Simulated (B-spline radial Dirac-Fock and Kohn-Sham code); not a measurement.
## X-ray scattering factor of N³⁺

System: nitrogen as N³⁺ in the configuration 1s2 2s1 2p1 (not the ground configuration).

Calculated with a radial finite-basis atomic code, using configuration-average Dirac-Fock orbitals. f₀ is the Fourier transform of the spherical electron density, S the Waller-Hartree incoherent function, and s = sin θ/λ. The electron scattering factor follows from the Mott-Bethe formula f_e = 0.023934 Å⁻¹·(Z − f₀)/s².

| s (Å⁻¹) | f₀ | S | f_e (Å) |
| --- | --- | --- | --- |
| 0 | 4.000 | 0.000 | – |
| 0.05 | 3.948 | 0.090 | 29.222 |
| 0.1 | 3.798 | 0.336 | 7.663 |
| 0.15 | 3.574 | 0.681 | 3.644 |
| 0.2 | 3.304 | 1.055 | 2.212 |
| 0.25 | 3.018 | 1.402 | 1.525 |
| 0.3 | 2.740 | 1.694 | 1.133 |
| 0.35 | 2.488 | 1.923 | 0.882 |
| 0.4 | 2.271 | 2.099 | 0.707 |
| 0.45 | 2.089 | 2.236 | 0.580 |
| 0.5 | 1.941 | 2.348 | 0.484 |
| 0.6 | 1.724 | 2.531 | 0.351 |
| 0.7 | 1.575 | 2.695 | 0.265 |
| 0.8 | 1.461 | 2.851 | 0.207 |
| 0.9 | 1.361 | 3.000 | 0.167 |
| 1 | 1.267 | 3.139 | 0.137 |
| 1.1 | 1.176 | 3.266 | 0.115 |
| 1.2 | 1.086 | 3.379 | 0.098 |
| 1.4 | 0.916 | 3.565 | 0.074 |
| 1.6 | 0.762 | 3.701 | 0.058 |
| 1.8 | 0.630 | 3.797 | 0.047 |
| 2 | 0.520 | 3.863 | 0.039 |
| 2.5 | 0.321 | 3.948 | 0.026 |
| 3 | 0.202 | 3.979 | 0.018 |
| 3.5 | 0.131 | 3.991 | 0.013 |
| 4 | 0.087 | 3.996 | 0.010 |
| 5 | 0.042 | 3.999 | 0.007 |
| 6 | 0.022 | 4.000 | 0.005 |

f₀ starts at the number of electrons, 4, and has fallen to half at s ≈ 0.48 Å⁻¹. The sum of ⟨r²⟩ over the electrons is 2.880 bohr². For an ion f_e diverges as s goes to zero, because of the net charge.
